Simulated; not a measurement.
Reactions of `CCO[SiH2]Cl`.

Isolated molecules relaxed with PBE0-D4/def2-TZVP; ΔE leaves out vibrations. CCSD(T)/CBS is the MP2 limit (def2-TZVPP, def2-QZVPP) plus CCSD(T) − MP2 in def2-TZVPP, frozen cores. This one scheme is used for every species. Functionals use def2-TZVPP. B3LYP here is the variant with VWN-RPA as its local correlation; programs differ in this. For Ge outer-core shells are correlated without core-valence functions, which leaves a few kJ/mol of doubt a bond. Scalar relativity is left out up to krypton. Each species was taken in one conformer, which may not be the lowest.

```json
{"reaction": "`CCO[SiH2]Cl` → `CCO` + `[SiH]Cl`", "HF/CBS(def2) (kcal/mol)": "73.0", "B2PLYP (kcal/mol)": "71.3", "PBE-D4 (kcal/mol)": "68.6", "B3LYP-D4 (kcal/mol)": "70.9"}
{"reaction": "`CCO[SiH2]Cl` + NH₃ → `CCO[SiH2]N` + HCl", "HF/CBS(def2) (kcal/mol)": "11.2", "B2PLYP (kcal/mol)": "11.0", "PBE-D4 (kcal/mol)": "11.7", "B3LYP-D4 (kcal/mol)": "11.0"}
{"reaction": "`CCO[SiH2]Cl` + CH₄ → `CCO[SiH2]C` + HCl", "HF/CBS(def2) (kcal/mol)": "29.6", "B2PLYP (kcal/mol)": "28.1", "PBE-D4 (kcal/mol)": "26.7", "B3LYP-D4 (kcal/mol)": "27.7"}
{"reaction": "`CCO[SiH2]Cl` + `C=C[NH][GeH3]` → `C=C[N]([GeH3])[SiH2]Cl` + `CCO`", "HF/CBS(def2) (kcal/mol)": "14.3", "B2PLYP (kcal/mol)": "10.5", "PBE-D4 (kcal/mol)": "7.9", "B3LYP-D4 (kcal/mol)": "9.4"}
{"reaction": "`CCO[SiH2]Cl` + `NCF` → `FCN[SiH2]Cl` + `CCO`", "HF/CBS(def2) (kcal/mol)": "14.8", "B2PLYP (kcal/mol)": "13.7", "PBE-D4 (kcal/mol)": "12.1", "B3LYP-D4 (kcal/mol)": "13.5"}
{"reaction": "`CCO[SiH2]Cl` + NH₃ → `NCO[SiH2]Cl` + CH₄", "HF/CBS(def2) (kcal/mol)": "0.9", "B2PLYP (kcal/mol)": "0.6", "PBE-D4 (kcal/mol)": "0.0", "B3LYP-D4 (kcal/mol)": "0.3"}
{"reaction": "`CCO[SiH2]Cl` + CH₃OH → `CO[SiH2]Cl` + `CCO`", "HF/CBS(def2) (kcal/mol)": "0.4", "B2PLYP (kcal/mol)": "0.2", "PBE-D4 (kcal/mol)": "0.2", "B3LYP-D4 (kcal/mol)": "0.4"}
{"reaction": "`CCO[SiH2]Cl` → `C[Si](C)(O)Cl`", "HF/CBS(def2) (kcal/mol)": "-29.4", "B2PLYP (kcal/mol)": "-33.8", "PBE-D4 (kcal/mol)": "-35.1", "B3LYP-D4 (kcal/mol)": "-33.7"}
{"reaction": "`CCO[SiH2]Cl` + BH₃ → `B[SiH2]OCC` + HCl", "HF/CBS(def2) (kcal/mol)": "35.9", "B2PLYP (kcal/mol)": "32.7", "PBE-D4 (kcal/mol)": "28.3", "B3LYP-D4 (kcal/mol)": "31.7"}
{"reaction": "`CCO[SiH2]Cl` + H₂ → `CCO[SiH3]` + HCl", "HF/CBS(def2) (kcal/mol)": "19.1", "B2PLYP (kcal/mol)": "21.5", "PBE-D4 (kcal/mol)": "22.4", "B3LYP-D4 (kcal/mol)": "22.2"}
```

**Question.** Give the CCSD(T)/CBS values in the same order. (An estimate is asked.)

**Answer.** The program gave: 72.7, 11.1, 27.3, 7.7, 13.0, 2.0, 0.5, -35.3, 32.0, 22.5 kcal/mol.

Largest T1 diagnostic: 0.013, for `[SiH]Cl`.

Wall times of runs on species here (2 to 15 atoms): PBE-D4/def2-TZVPP single point (20 runs), 0.1 to 7 s each on 2 to 4 threads, plus one NVIDIA H100 GPU for 2 of the runs; PBE0-D4/def2-TZVPP single point (20 runs), 0.05 to 9 s each on 2 to 4 threads, plus one NVIDIA H100 GPU for 2 of the runs; CCSD(T)/def2-QZVPP single point (7 runs), 0.15 to 87 s each on 2 threads; MP2/def2-QZVPP single point (13 runs), 6 to 46 s each on 2 to 4 threads, plus one NVIDIA H100 GPU for 2 of the runs; CCSD(T)/def2-TZVPP single point (20 runs), 0.1 s to 6.5 min each on 2 to 4 threads, plus one NVIDIA H100 GPU for 2 of the runs; PBE0-D4/def2-TZVP vibrational analysis (17 runs), 0.15 s to 5.1 min each on 2 to 4 threads. They ran on various AMD EPYC and Arm Neoverse processors (where recorded). Some hosts and some GPUs were shared, and the program was a development build.
